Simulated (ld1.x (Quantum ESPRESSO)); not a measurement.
# plutonium, PAW: configuration errors across variants

```json
{"Element": "Pu (Z = 94)", "Generator": "ld1.x (Quantum ESPRESSO) 7.5", "Type": "PAW", "Functional": "BLYP", "Relativity": "scalar-relativistic", "Frozen core": "[Xe] 4f14 5d10", "Valence charge": "16", "Reference configuration": "5f6 6s2 6p6 6d0 7s1.75 7p0.25", "Partial waves": "6s (bound): rcut 2.00, rcutus 2.50 bohr; 7s (bound): rcut 2.00, rcutus 2.50 bohr; 6p (bound): rcut 2.45, rcutus 3.05 bohr; 7p (bound): rcut 2.45, rcutus 3.05 bohr; 6d (bound, empty): rcut 2.85, rcutus 3.65 bohr; 6d channel at 0.7 Ry: rcut 2.85, rcutus 3.65 bohr; 5f (bound): rcut 1.30, rcutus 1.65 bohr; 5f channel at 0.3 Ry: rcut 1.30, rcutus 1.65 bohr", "Local potential": "all-electron potential smoothed inside 1.95 bohr (lloc = -2)", "Core correction": "Bessel-smoothed model core inside 1.25 bohr", "Augmentation charge": "BESSEL, radius 1.45 bohr"}
```

All-electron excitation energies from the reference (eV): (1) 5f6 6s2 6p6 6d0 7s2 7p0 -0.730; (2) 5f6 6s2 6p6 6d0 7s1 7p0 5.565; (3) 5f6 6s2 6p6 6d0 7s0 7p0 17.398; (4) 5f6 6s2 6p6 6d1 7s0 7p0 7.856.

The overlap operator is not positive definite (basis up to 400 Ry) in “base”, “wave 5f channel at 0.3 Ry: rcut 1.30, rcutus 1.65 bohr becomes 5f channel at -0.13 Ry: rcut 1.30, rcutus 1.65 bohr”, “local potential all-electron potential smoothed inside 2.22 bohr (lloc = -2)”, “waves 5f (bound): rcut 1.30, rcutus 1.56 bohr; 5f channel at 0.3 Ry: rcut 1.30, rcutus 1.56 bohr”, “waves 6d (bound): rcut 2.85, rcutus 3.80 bohr; 6d channel at 0.7 Ry: rcut 2.85, rcutus 3.80 bohr”, “waves 6s (bound): rcut 1.94, rcutus 2.06 bohr; 7s (bound): rcut 1.94, rcutus 2.06 bohr”. Such files are unfit for use, however small their errors in these radial tests.

Tests that are not counted but printed errors over 1 eV. “base”: 5f5 6s2 6p6 6d1 7s1 7p0 (solver errors, printed error -1632 eV). “wave 5f channel at 0.3 Ry: rcut 1.30, rcutus 1.65 bohr becomes 5f channel at -0.13 Ry: rcut 1.30, rcutus 1.65 bohr”: 5f5 6s2 6p6 6d1 7s1 7p0 (solver errors, printed error -1565 eV). “waves 5f (bound): rcut 1.30, rcutus 1.56 bohr; 5f channel at 0.3 Ry: rcut 1.30, rcutus 1.56 bohr”: 5f5 6s2 6p6 6d1 7s1 7p0 (solver errors, printed error -1572 eV). “waves 6d (bound): rcut 2.85, rcutus 3.80 bohr; 6d channel at 0.7 Ry: rcut 2.85, rcutus 3.80 bohr”: 5f5 6s2 6p6 6d1 7s1 7p0 (solver errors, printed error -1590 eV).

3 further variants failed, have other tests or another functional or relativity, and are left out.

A true bound ghost makes a file unfit for plane-wave use even where its test errors are small: the radial tests pick states by their node count and pass the ghost by.

Errors AE − PS in meV (a dash: test not solved or not reliable):

```csv
change,(1),(2),(3),(4),bound ghosts
base,+2.0,-3.7,-13,+9.4,not determined (overlap not positive)
"wave 5f channel at 0.3 Ry: rcut 1.30, rcutus 1.65 bohr becomes 5f channel at -0.13 Ry: rcut 1.30, rcutus 1.65 bohr",+2.1,-3.6,-13,+14,not determined (overlap not positive)
local potential all-electron potential smoothed inside 2.22 bohr (lloc = -2),+0.4,-5.6,-14,–,not determined (overlap not positive)
"waves 5f (bound): rcut 1.30, rcutus 1.56 bohr; 5f channel at 0.3 Ry: rcut 1.30, rcutus 1.56 bohr",+2.1,-3.8,-14,+8.6,not determined (overlap not positive)
"waves 6d (bound): rcut 2.85, rcutus 3.80 bohr; 6d channel at 0.7 Ry: rcut 2.85, rcutus 3.80 bohr",+2.0,-3.7,-13,+17,not determined (overlap not positive)
"waves 6s (bound): rcut 1.94, rcutus 2.06 bohr; 7s (bound): rcut 1.94, rcutus 2.06 bohr",+1.9,-3.9,-14,–,not determined (overlap not positive)
```

(1) Give the same row for: local potential all-electron potential smoothed inside 1.40 bohr (lloc = -1).

Results:

(1) +0.6, -5.6, -15, -31; bound ghosts: s (p, d not tested, overlap not positive). Its overlap operator is not positive definite in a basis up to 400 Ry (lowest eigenvalue p -0.49, d -0.59), so the file is unfit for use: the generalised eigenproblem breaks down once the basis is large enough, and its test numbers describe a broken file.

Timing: 7 timed runs behind this took 3.7 to 6.7 s of wall time each (median 4.8 s), on one thread (processor not recorded).
